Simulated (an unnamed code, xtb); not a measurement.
One start relaxed at several levels (xtb for GFN2-xTB, else the unnamed code in def2-TZVP; the unnamed code runs restricted): TiF4 (intended: SMILES [F][Ti]([F])([F])[F]), every atom displaced at random, sigma 0.10 A.

```xyz
5

Ti     0.0155    -0.0492     0.0212
F     -1.0843     0.2255    -1.2952
F      1.4051     1.1085    -0.1554
F      0.3501    -1.4099    -0.0420
F     -0.6863     0.1250     1.4714
```
Charge 0, spin multiplicity 1.

Bonds are judged by distance (1.2 times the sum of covalent radii, 1.32 for bridging hydrogen, 1.5 where pieces are held stiffly; atoms across a flat four-ring of two O, N, S or halogen bridges, and doubly bridged s-block atoms, are not joined).

```tsv
level	first stationary point	lowering from it (kcal/mol)	final structure	point group	F–Ti bonds (Å)	lowest mode (cm⁻¹)	rough cost (core-s, shared machine)
GFN2-xTB	minimum	0.0	same bonds	Td	1.692	195	-
PBE	minimum	0.0	same bonds	Td	1.760	186	100
PBE0	minimum	0.0	same bonds	Td	?	?	200
```

Task: Estimate the withheld PBE0 entries.

Result: 
- PBE0, F–Ti bonds (Å): 1.740
- PBE0, lowest mode (cm⁻¹): 192
